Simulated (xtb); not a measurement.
xtb input (GFN1-xTB):

```bash
xtb mol.xyz --gfn 1 --sp --chrg 0 --uhf 0
```
mol.xyz:
```
2

Be    -0.00000000    -0.00000000    -0.88442103
O      0.00000000     0.00000000     0.44221052
```

End of the output:

```
         :::::::::::::::::::::::::::::::::::::::::::::::::::::
         ::                     SUMMARY                     ::
         :::::::::::::::::::::::::::::::::::::::::::::::::::::
         :: total energy              -5.416915168744 Eh    ::
         :: gradient norm              0.039198455524 Eh/a0 ::
         :: HOMO-LUMO gap              2.529857463300 eV    ::
         ::.................................................::
         :: SCC energy                -5.461859879527 Eh    ::
         :: -> electrostatic           0.086561111948 Eh    ::
         :: repulsion energy           0.045132994148 Eh    ::
         :: dispersion energy         -0.000188283365 Eh    ::
         :: halogen bond corr.         0.000000000000 Eh    ::
         :: add. restraining           0.000000000000 Eh    ::
         :: total charge              -0.000000000000 e     ::
         :::::::::::::::::::::::::::::::::::::::::::::::::::::

           -------------------------------------------------
          |                Property Printout                |
           -------------------------------------------------

    * Orbital Energies and Occupations

         #    Occupation            Energy/Eh            Energy/eV
      -------------------------------------------------------------
         1        2.0000           -0.6573553             -17.8875
         2        2.0000           -0.4495597             -12.2331
         3        2.0000           -0.4495597             -12.2331
         4        2.0000           -0.4384443             -11.9307 (HOMO)
         5                         -0.3454737              -9.4008 (LUMO)
         6                         -0.1475073              -4.0139
         7                         -0.1475073              -4.0139
         8                          0.4223111              11.4917
      -------------------------------------------------------------
                  HL-Gap            0.0929706 Eh            2.5299 eV
             Fermi-level           -0.3919590 Eh          -10.6657 eV

  Mulliken/CM5 charges         n(s)   n(p)   n(d)
     1Be    0.68320  0.92361   0.265  1.052  0.000
     2O    -0.68320 -0.92361   1.718  4.965  0.000

Wiberg/Mayer (AO) data.
largest (>0.10) Wiberg bond orders for each atom

 ---------------------------------------------------------------------------
     #   Z sym  total        # sym  WBO       # sym  WBO       # sym  WBO
 ---------------------------------------------------------------------------
     1   4 Be   2.093 --     2 O    2.093
     2   8 O    2.093 --     1 Be   2.093
 ---------------------------------------------------------------------------

Topologies differ in total number of bonds
Writing topology from bond orders to xtbtopo.mol

 dipole moment from electron density (au)
     X       Y       Z
   0.0000   0.0000  -2.7728  total (Debye):    7.048

           -------------------------------------------------
          | TOTAL ENERGY               -5.416915168744 Eh   |
          | GRADIENT NORM               0.039198455524 Eh/α |
Note: The following floating-point exceptions are signalling: IEEE_DENORMAL
normal termination of xtb
          | HOMO-LUMO GAP               2.529857463300 eV   |
           -------------------------------------------------

------------------------------------------------------------------------
------------------------------------------------------------------------
 total:
 SCF:
```
